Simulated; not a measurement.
H2Cl3NTi, charge -1, doublet, at a GFN2-xTB geometry (such geometries of metal compounds can be far from the true shape) (the multiplicity is a formal guess) (a gas-phase anion, which may not be bound at this level); B3LYP/6-31G.

Starting point, a job that works:

The input:
Input:
```yaml
crystal:
  periodic: [false, false, false]
  atoms:
    - {symbol: Ti, position_ang: [-0.15288169, -0.24068994, -0.02732358]}
    - {symbol: Cl, position_ang: [1.91035049, -0.29612671, -0.87734476]}
    - {symbol: Cl, position_ang: [0.11854514, 0.21846428, 2.13778267]}
    - {symbol: Cl, position_ang: [-1.19203690, 1.40776354, -1.11091908]}
    - {symbol: N, position_ang: [-1.13394003, -1.81277230, -0.20506932]}
    - {symbol: H, position_ang: [-0.84108855, -2.68133374, -0.65358968]}
    - {symbol: H, position_ang: [-2.08453266, -1.94580049, 0.14837338]}
basis:
  gaussian:
    orbitals: 6-31G
hamiltonian:
  xc: b3lyp
total_charge: -1
magnetization: {spin_polarized: true, initial_magnetization: 1}
```

It converges to -2286.23883 Eh.

Edit:
Input:
```diff
   gaussian:
-    orbitals: 6-31G
+    orbitals_basis: 6-31G
 hamiltonian:
```

Task: What happens when this is run?

Result: A key is misspelt. The program stops before any SCF cycle: `Error: YAML parse error: error: line 13 column 5: unknown field 'orbitals_basis', expected one of orbitals, fitting, final_grid, nuclear_model, ghost_atoms, point_charges, symmetry_tolerance_ang, pivot_positions_ang, initial_orbitals, maximum_overlap, occupati`.

Edit:
```diff
   xc: b3lyp
-total_charge: -1
+total_charge: -1.5
 magnetization: {spin_polarized: true, initial_magnetization: 1}
```

Task: What happens when this is run?

Result: The charge isn't a whole number. The program stops before any SCF cycle: `Error: invalid value for 'total_charge': a molecule in open space takes a whole number`.

Edit:
```diff
-    - {symbol: Cl, position_ang: [1.91035049, -0.29612671, -0.87734476]}
+    - {symbol: Cl, position_ang: [0.46608796, -0.25732097, -0.28232993]}
```

Task: What happens when this is run?

Result: Two atoms were placed far too close. The run ends without an error, but with the wrong result: -2270.62147 Eh against -2286.23883 Eh for the correct input (15.62 Eh). <S^2> gives no warning: 0.756 against 0.753, both normal for a doublet.
